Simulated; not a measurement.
Correlation energies from several functionals, in hartree. Species: Db5+ [Rn] 5f14; Zn+ [Ar] 3d10 4s1; Bi [Hg] 6p3; Ra47+ [Kr] 4d5; Au+ [Xe] 4f14 5d10. All-electron calculation, non-relativistic Kohn-Sham, PBE, spin-polarised, spherical densities, point nucleus. Program: a radial shooting solver on a logarithmic mesh with Libxc functionals. Every spin shell is full or empty, so the densities are truly spherical. Functionals are evaluated on that one density, not self-consistently.

| functional | Db5+ | Zn+ | Bi | Ra47+ | Au+ |
|---|---|---|---|---|---|
| PW92 | -11.105 | -2.6072 | -8.6277 | -5.1035 | -8.1735 |
| VWN5 | -11.148 | -2.6198 | -8.6630 | -5.1207 | -8.2070 |
| PZ | -11.120 | -2.6023 | -8.6340 | -5.1073 | -8.1797 |
| Wigner | -5.4757 | -1.5241 | -4.4164 | -2.2010 | -4.2345 |
| Chachiyo | -10.998 | -2.5672 | -8.5332 | -5.0578 | -8.0836 |
| PBEsol | -7.4326 | -1.5761 | -5.6973 | -2.8415 | -5.3874 |
| LYP | -5.6672 | -1.3971 | -4.4765 | -2.3143 | -4.2628 |
| TPSS | -6.6814 | -1.3778 | -5.0872 | -2.4889 | -4.8136 |
| revTPSS | -6.7237 | -1.3991 | -5.1309 | -2.5044 | -4.8533 |
| SCAN | -6.7375 | -1.3913 | -5.1222 | -2.4956 | -4.8464 |
| B95 | -8.4097 | -1.6468 | -6.3091 | -3.5281 | -5.9658 |

Cost: 5 timed runs behind this took 0.16 to 0.31 s of wall time each (median 0.27 s), on one thread (processor not recorded).
